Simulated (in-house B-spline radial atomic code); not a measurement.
# Ionising Sg²⁺ with different functionals

Computed with a radial B-spline atomic code at the basis-set limit: scalar-relativistic (spin-free X2C) Hamiltonian, Fermi nucleus of rms radius 5.96664 fm, spin-polarised at highest spin, spherical fractional occupations for the functionals, the average over the highest-spin determinants for Hartree-Fock. The ionisation energy is the difference of two self-consistent energies, [Rn] 5f14 6d3 7s1 → [Rn] 5f14 6d3, without Breit or QED terms; ε is the level of the shell that loses the electron (its least bound occupied spin orbital). There is no spin-orbit coupling in this Hamiltonian.

Hybrids are left out here: with spherical fractional occupations of an open shell their exact exchange keeps a self-interaction that integer-occupation calculations don't have.

```csv
method,rung,ΔSCF (eV),-ε(7s) (eV)
Hartree-Fock,Hartree-Fock,25.09,25.39
LDA VWN5,LDA,26.80,22.85
LDA PW92,LDA,26.80,22.84
LDA exchange-only,LDA,?,?
PBE,GGA,26.53,22.63
PBEsol,GGA,26.59,22.70
BLYP,GGA,26.37,22.39
RPBE,GGA,26.43,22.56
PW91,GGA,26.62,22.71
BP86,GGA,26.66,22.76
AM05,GGA,26.58,22.69
OLYP,GGA,?,?
TPSS,meta-GGA,26.35,22.55
SCAN,meta-GGA,27.00,22.93
r2SCAN,meta-GGA,26.59,23.02
M06-L,meta-GGA,25.94,22.30
revTPSS,meta-GGA,26.36,22.58
```

(1) What does OLYP give?

(2) What does LDA exchange-only give?

(3) How do they compare with the NIST value?

## Answers

(1) ΔSCF 26.26 eV, and -ε(7s) = 22.41 eV.

(2) ΔSCF 26.05 eV, and -ε(7s) = 22.12 eV.

(3) NIST lists 25.8 eV ± 0.5 (semi-empirical, ground level to ground level). Errors run from -0.71 to +1.20 eV; M06-L is closest (+0.14 eV), though others lie within the uncertainty of it, and part of that can be cancellation, since the calculations leave out spin-orbit coupling, Breit-QED terms, multiplet and fine-structure energies. Hartree-Fock also lacks correlation.

Time and hardware: 17 timed runs behind this took 0.36 to 0.69 s of wall time each (median 0.41 s), on one thread (processor not recorded).
